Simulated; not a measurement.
Isolated molecules relaxed with PBE0-D4/def2-TZVP; ΔE leaves out vibrations. CBS: MP2 limit from def2 TZ/QZ plus the TZ coupled-cluster correction, frozen cores. This one scheme is used for every species. DFT in def2-TZVPP. B3LYP here is the variant with VWN-RPA as its local correlation; programs differ in this. One conformer a species, not always the lowest.

`C#C[SiH](OC)OC` + `C=CC` → `C=CC[SiH](OC)OC` + `C#C`  (formal exchange of groups at the Si–C bond)

`C#C[SiH](OC)OC`:

Cartesian coordinates in Å:
```
C -1.094 -0.006 -2.490
C -0.399 -0.280 -1.543
Si 0.653 -0.713 -0.104
O -0.265 -0.609 1.240
C -1.570 -1.116 1.396
O 1.901 0.314 0.032
C 1.769 1.714 0.161
H -1.705 0.236 -3.331
H 1.232 -2.057 -0.294
H -1.982 -0.716 2.324
H -1.564 -2.209 1.462
H -2.218 -0.818 0.565
H 1.298 1.977 1.113
H 2.768 2.151 0.128
H 1.175 2.134 -0.657
```

`C=CC`:

Cartesian coordinates in Å:
```
C 0.055 -1.382 0.073
C 0.398 -0.132 0.347
C -0.246 1.080 -0.233
H -0.750 -1.610 -0.619
H 0.564 -2.223 0.529
H 1.212 0.046 1.047
H -0.665 1.716 0.553
H 0.483 1.692 -0.774
H -1.050 0.814 -0.923
```

`C=CC[SiH](OC)OC`:

Cartesian coordinates in Å:
```
C 2.700 0.024 -1.715
C 2.206 0.276 -0.509
C 1.496 -0.704 0.359
Si -0.351 -0.457 0.242
O -0.785 1.106 0.480
C -1.017 2.055 -0.532
O -1.017 -1.371 1.420
C -2.404 -1.437 1.660
H 2.652 -0.968 -2.153
H 3.177 0.800 -2.303
H 2.280 1.288 -0.117
H 1.719 -1.734 0.063
H 1.783 -0.589 1.409
H -0.859 -0.856 -1.103
H -1.379 1.587 -1.455
H -0.102 2.608 -0.764
H -1.772 2.763 -0.182
H -2.953 -1.746 0.763
H -2.793 -0.469 1.993
H -2.581 -2.175 2.444
```

`C#C`:

```xyz
4

C     0.516    0.013    0.303
C    -0.516   -0.013   -0.303
H     1.434    0.035    0.843
H    -1.434   -0.035   -0.843
```

(1) Is it downhill or uphill in electronic energy at CCSD(T)/CBS, and by how much? (An estimate is asked.)

(2) What do these levels give: r2SCAN-D4, PBE0-D4, B3LYP-D4, ωB97M-V, PBE, HF/def2-TZVPP, SCS-MP2/def2-TZVPP, HF/def2-QZVPP, MP2/def2-QZVPP, SCS-MP2/def2-QZVPP, HF/CBS(def2), CCSD/CBS(def2)? (Estimate.)

Largest T1 diagnostic among the species: 0.013.

Answers

(1) The calculation gave: Uphill: ΔE = +42.0 kJ/mol.

(2) Computed: r2SCAN-D4 43.7, PBE0-D4 40.4, B3LYP-D4 43.1, ωB97M-V 39.7, PBE 44.3, HF/def2-TZVPP 54.5, SCS-MP2/def2-TZVPP 47.1, HF/def2-QZVPP 54.8, MP2/def2-QZVPP 43.9, SCS-MP2/def2-QZVPP 46.8, HF/CBS(def2) 54.9, CCSD/CBS(def2) 42.9 kJ/mol.

In def2-TZVPP, CCSD(T) changes the Hartree–Fock value by −11.8 kJ/mol (the triples alone add −0.8 kJ/mol) and MP2 changes it by −10.4 kJ/mol. The D4 term adds −6.2 kJ/mol with B3LYP and −3.9 kJ/mol with PBE0; it sums over pairs of atoms, weighted by their polarisabilities, and B3LYP, whose exchange is more repulsive, gets the larger term.

Wall times of runs on species here (4 to 20 atoms): PBE0-D4/def2-TZVPP single point (4 runs), 0.4 to 9.5 s each on 2 to 3 threads, plus one NVIDIA H100 GPU for 2 of the runs; B97M-V/def2-TZVPP single point (3 runs), 0.85 to 11 s each on 2 to 3 threads, plus one NVIDIA H100 GPU for one of the runs; wB97M-V/def2-TZVPP single point (4 runs), 1.1 to 12 s each on 2 to 3 threads, plus one NVIDIA H100 GPU for 2 of the runs; MP2/def2-QZVPP single point (3 runs), 6 to 16 s each on 2 to 3 threads, plus one NVIDIA H100 GPU for 2 of the runs; CCSD(T)/def2-TZVPP single point (4 runs), 1.1 to 32 s each on 2 to 3 threads, plus one NVIDIA H100 GPU for 2 of the runs; PBE0-D4/def2-TZVP vibrational analysis (2 runs), 6 to 38 s each on 2 threads. The processor was AMD EPYC 7R13 (where recorded). Some hosts and some GPUs were shared with other jobs. The program was a development build.
